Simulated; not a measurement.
A set of 12 reactions (ligand exchange), with CCSD(T)/CBS values in kJ/mol:

| reaction | ΔE |
| --- | --- |
| `[SiH3]N1BC1` + `C=C[Si](O)(O)O` → `C=C[Si](O)(O)O[SiH3]` + `B1CN1` | -31.9 |
| `C[NH][SnH]([F])[O]C` + CH₃OH → `C[O][SnH]([F])[O]C` + CH₃NH₂ | -22.5 |
| `O[SiH2]/C(O)=C\Cl` + H₂S → `O[SiH2]S` + `O/C=C\Cl` | -77.2 |
| `C[Te]C=N` + `O[AsH2]` → `C[Te][AsH]O` + `C=N` | -90.3 |
| `B[C@@H]1C[Si@@H]1F` + HCl → `B[C@H]1C[Si@H]1Cl` + H–F | 29.4 |
| `BC(O)O` + `[F][Al]([F])[SH]` → `B[S][Al]([F])[F]` + `OCO` | -108.0 |
| `[OH][Sn]([OH])([F])[F]` + H–F → `[OH][Sn]([F])([F])[F]` + H₂O | -16.0 |
| `[F][Sc]([Cl])[O][SiH3]` + `O[Si]O[SiH3]` → `[SiH3]O[Si]O[SiH3]` + `[OH][Sc]([F])[Cl]` | 16.0 |
| `C[NH][Al]([OH])[OH]` + HBr → `[OH][Al]([OH])[Br]` + CH₃NH₂ | -77.5 |
| `O[SiH2]O` + `N[SiH](O)F` → `O[SiH2]N[SiH](O)F` + H₂O | 34.7 |
| `C[SiH](O)O[SiH](O)O` + H–F → `O[SiH](O)O[SiH](O)F` + CH₄ | -156.0 |
| `[F][Al]([SH])[Br]` + `CNC` → `C[N](C)[Al]([SH])[Br]` + H–F | 83.6 |

Isolated molecules relaxed with PBE0-D4/def2-TZVP; ΔE leaves out vibrations. CCSD(T)/CBS is the MP2 limit (def2-TZVPP, def2-QZVPP) plus CCSD(T) − MP2 in def2-TZVPP, frozen cores. This one scheme is used for every species. Double bonds are as drawn, so ΔE can hold a change between cis and trans. Functionals use def2-TZVPP. B3LYP here is the variant with VWN-RPA as its local correlation; programs differ in this. def2 core potentials past Kr. For As, Br, Sc, Sn, Te outer-core shells are correlated without core-valence functions, which leaves a few kJ/mol of doubt a bond. Scalar relativity is left out up to krypton. Each species was taken in one conformer, which may not be the lowest. Close contacts that the SMILES don't draw, and that count in the energies: O···B 1.66 Å in `BC(O)O`; H···Al 1.92 Å in `B[S][Al]([F])[F]`.

(1) Give the mean, mean absolute and largest difference (level minus CCSD(T)/CBS, kJ/mol) for: PBE-D4, r2SCAN-D4, B3LYP-D4, ωB97M-V, B2PLYP, PBE, r2SCAN, HF/def2-TZVPP, SCS-MP2/def2-TZVPP, CCSD/def2-TZVPP, HF/def2-QZVPP, HF/CBS(def2), MP2/CBS(def2), CCSD/CBS(def2). (Estimate.)

The largest T1 diagnostic in the set is 0.016, for `[OH][Sc]([F])[Cl]` (customary mark 0.02).

CCSD(T)/CBS is a level of theory with its own doubt, and the functionals carry their triple-zeta basis error, so these figures describe this set and don't rank the functionals.

## Answers

(1) The program gave:
| level | mean | mean absolute | largest |
| --- | --- | --- | --- |
| PBE-D4 | 1.3 | 3.3 | 12.6 |
| r2SCAN-D4 | 0.4 | 4.2 | 6.6 |
| B3LYP-D4 | 0.8 | 4.0 | 10.3 |
| ωB97M-V | 1.3 | 3.1 | 10.4 |
| B2PLYP | 1.4 | 5.1 | 11.0 |
| PBE | 2.2 | 4.6 | 13.2 |
| r2SCAN | 0.6 | 5.2 | 9.6 |
| HF/def2-TZVPP | -1.8 | 11.8 | 27.3 |
| SCS-MP2/def2-TZVPP | 1.1 | 2.5 | -6.2 |
| CCSD/def2-TZVPP | 1.8 | 2.8 | 7.1 |
| HF/def2-QZVPP | -2.1 | 12.6 | 29.6 |
| HF/CBS(def2) | -2.1 | 12.7 | 29.9 |
| MP2/CBS(def2) | -1.3 | 2.4 | -6.7 |
| CCSD/CBS(def2) | 0.0 | 1.6 | 4.6 |

Wall-clock times of runs on species here (2 to 15 atoms): PBE-D4/def2-TZVPP single point (43 runs), 0.2 to 15 s each on 2 to 4 threads, plus one NVIDIA H100 GPU for 7 of the runs; B3LYP-D4/def2-TZVPP single point (43 runs), 0.25 to 36 s each on 2 to 4 threads, plus one NVIDIA H100 GPU for 7 of the runs; B97M-V/def2-TZVPP single point (31 runs), 0.45 to 29 s each on 2 to 4 threads; CCSD(T)/def2-QZVPP single point (13 runs), 0.75 s to 8.6 min each on 2 threads, plus one NVIDIA H100 GPU for 4 of the runs; CCSD(T)/def2-TZVPP single point (43 runs), 0.25 s to 6.3 min each on 2 to 4 threads, plus one NVIDIA H100 GPU for 11 of the runs; PBE0-D4/def2-TZVP vibrational analysis (30 runs), 0.8 s to 3.7 min each on 2 to 4 threads, plus one NVIDIA H100 GPU for one of the runs. They ran on various AMD EPYC, Arm Neoverse and Intel Xeon processors (where recorded). Some hosts and some GPUs were shared, so the times are rough. The program was a development build.
